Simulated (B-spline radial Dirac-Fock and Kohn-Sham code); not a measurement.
## Photoelectron lines of Er³⁺ at 79 eV

System: erbium as Er³⁺, configuration [Xe] 4f9 6s2 (not the ground configuration).

Input of the calculation (task.json; shells as n, l, electrons):

```json
{"items": [{
  "Z": 68,
  "q": 3,
  "cfg": [[1, 0, 2], [2, 0, 2], [2, 1, 6], [3, 0, 2], [3, 1, 6], [3, 2, 10], [4, 0, 2], [4, 1, 6], [4, 2, 10], [4, 3, 9], [5, 0, 2], [5, 1, 6], [6, 0, 2]],
  "A": 166,
  "rrms": 5.2516,
  "do": ["binding", "quiet", "photo", "scan"],
  "hv": [21.22, 32.2, 34.1, 40.81, 44.2, 60, 79.0, 300, 800, 8420.0, 9251.7, 10700.0, 11300.0, 12000, 17500.0, 30000]
}]}
```

Command: `python xray_run.py task.json out`

The computed values come from a radial finite-basis atomic code: independent-particle photoionisation in a Dirac-Hartree-Slater potential with a Latter tail, all multipoles, thresholds from Dirac-Fock ΔSCF. The asymmetry parameter β is from the dipole term alone. Kinetic energies are from the vacuum level. Open shells are spread statistically over j, without multiplet splitting.

| subshell | electrons | binding (eV) | kinetic (eV) | σ (kb) | β |
| --- | --- | --- | --- | --- | --- |
| 4f5/2 | 3.86 | 67.32 | 11.68 | 1030 | 1.28 |
| 4f7/2 | 5.14 | 66.01 | 12.99 | 1530 | 1.17 |
| 5p3/2 | 4 | 72.69 | 6.31 | 625 | 0.88 |
| 6s | 2 | 30.28 | 48.72 | 55.1 | 1.73 |

Branching ratios of the spin-orbit partners (statistical value in brackets): 4f 1.48 (1.33).

At such low photon energies correlation between channels can change these cross sections by tens of per cent.
